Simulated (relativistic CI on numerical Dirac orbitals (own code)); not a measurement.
## Radial parameters of Sg69+

Method of calculation: Dirac-Coulomb-Breit CI, KLI orbitals optimised for each configuration, model QED, unscaled Slater integrals (own radial code, finite nucleus).

Slater integrals F^k, G^k are unscaled and averaged over j, outside the closed core [Ar] 3d10; ζ comes from projecting the Hamiltonian with its Breit term on Σ l·s of the shell.

- 4s²4p⁶4d: ζ(4d) = 401270 cm⁻¹; <r>(4d) = 0.2488, <r^2>(4d) = 0.07098 (bohr units).
- 4s²4p⁶4f: ζ(4f) = 89715 cm⁻¹; <r>(4f) = 0.2262, <r^2>(4f) = 0.05752 (bohr units).
- 4s²4p⁵4d²: ζ(4p) = 3.5834e+06, F^2(4d,4d) = 397750, F^4(4d,4d) = 271060, F^2(4p,4d) = 395930, G^1(4p,4d) = 482780, G^3(4p,4d) = 309910, ζ(4d) = 400500 cm⁻¹; <r>(4p) = 0.2478, <r^2>(4p) = 0.0701, <r>(4d) = 0.2488, <r^2>(4d) = 0.07099 (bohr units).

Task: Give the Racah parameters of the d shell in 4s²4p⁵4d².

Result: B = F²/49 − 5F⁴/441 = 5044 cm⁻¹ and C = 35F⁴/441 = 21512 cm⁻¹.

Averages of the first 10 configurations, taken without configuration mixing, which lowers the lowest level and can move excited configurations by several eV; other configurations of the list can lie among them:

```tsv
Configuration	Parity	States	Average energy above the lowest level (eV)
4s²4p⁶4d	even	10	77.0
4s²4p⁶4f	odd	14	481.5
4s²4p⁵4d²	odd	270	661.8
4s²4p⁵4d4f	even	840	1062.4
4s4p⁶4d²	even	90	1326.4
4s4p⁶4d4f	odd	280	1727.1
4s²4p⁶5s	even	2	1426.8
4s²4p⁶5p	odd	6	1726.7
4p⁶4d³	even	120	2583.8
4p⁵4d⁴	odd	1260	3163.8
```

The calculation behind this needed 2.7 s on one thread of Arm Neoverse N1. The host was shared with other jobs.
